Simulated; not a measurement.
The cluster GeC5. Total charge 0; singlet. Geometry PBE-D4/def2-SVP.

Cartesian coordinates in Å:
```
Ge 1.8371 -0.6839 -0.5768
C -0.0490 -0.4634 -1.1820
C -1.2572 -0.0503 -0.8930
C -0.2917 0.6269 1.3795
C 0.8486 0.1662 0.9307
C -1.0878 0.4045 0.3417
```

The restricted singlet is unstable towards broken spin symmetry in Hartree–Fock (as tested in another run); at PBE-D4/def2-TZVP, BLYP-D4/def2-TZVP, r2SCAN-D4/def2-TZVP, PBE0-D4/def2-TZVP this wasn't settled. Another isomer (singlet) lies 0.63 eV lower at PBE0-D4/def2-TZVP; other spin states weren't run for this one.

Question: Estimate the orbital energies around the gap (eV) with PBE-D4/def2-TZVP, BLYP-D4/def2-TZVP, r2SCAN-D4/def2-TZVP, PBE0-D4/def2-TZVP.

Answer: 
```tsv
orbital	PBE-D4/def2-TZVP	BLYP-D4/def2-TZVP	r2SCAN-D4/def2-TZVP	PBE0-D4/def2-TZVP
HOMO−5	-10.26	-10.01	-10.69	-11.77
HOMO−4	-9.72	-9.57	-10.19	-11.23
HOMO−3	-7.60	-7.41	-7.87	-8.74
HOMO−2	-7.59	-7.36	-7.84	-8.64
HOMO−1	-7.26	-7.15	-7.55	-8.36
HOMO	-5.67	-5.48	-5.89	-6.58
LUMO	-5.04	-4.83	-5.04	-4.14
LUMO+1	-2.81	-2.68	-2.57	-1.74
LUMO+2	-2.41	-2.29	-2.38	-1.74
LUMO+3	-2.27	-2.12	-2.01	-1.05
LUMO+4	-1.32	-1.16	-1.16	-0.42
LUMO+5	-0.72	-0.64	-0.47	0.05
```

Wall time of the runs with 6 atoms in the input: BLYP-D4/def2-TZVP single point, 2 s; PBE-D4/def2-TZVP single point, 2.4 s; PBE0-D4/def2-TZVP single point, 3.7 s; r2SCAN-D4/def2-TZVP single point, 4.2 s. They ran on 4 threads of Arm Neoverse V1. This isn't a like-for-like benchmark. The hosts were shared, so the times are rough. The program was a development build.
